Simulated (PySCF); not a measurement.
# Vibration and rotation of AtN

ROHF-CCSD(T) constants of AtN, ³Σ⁻ (triplet), unpaired electrons π ↑↑ (At cc-pVDZ-PP with ECP60, N cc-pVDZ; scalar-relativistic core potentials (PySCF 2.14); masses 209.9871 and 14.0031 u):

```
ωe              : 461.4 cm⁻¹
ωexe            : 4.38 cm⁻¹
Be              : 0.26874 cm⁻¹
αe              : 0.00270 cm⁻¹
D (centrifugal) : 3.65e-07 cm⁻¹
De to At + N    : 0.96 eV
```

**Question.** Give the vibrational terms G(v) and spacings up to v = 6.

**Answer.** G(v) = ωe(v+½) − ωexe(v+½)².

```tsv
v	G(v) (cm⁻¹)	G(v) − G(v−1)	Bv (cm⁻¹)
0	230		0.2674
1	682	453	0.2647
2	1126	444	0.2620
3	1561	435	0.2593
4	1988	426	0.2566
5	2405	418	0.2539
6	2814	409	0.2512
```

**Question.** How well does the Morse estimate ωe²/(4ωexe) reproduce De, and what is D0?

**Answer.** It gives 1.51 eV, 157 % of the computed De. D0 = De − G(0) = 0.96 − 0.03 = 0.93 eV.

Correlated steps freeze 5 core orbitals. Correlated levels converge slowly with the basis: in double zeta they bind strong bonds too weakly, by up to about 1 eV, and carry superposition errors of some tenths. These are scalar-relativistic numbers at best; spin–orbit coupling would shift them, the dissociation energy most. The state was picked by a PBE0 search and need not be the measured ground state.
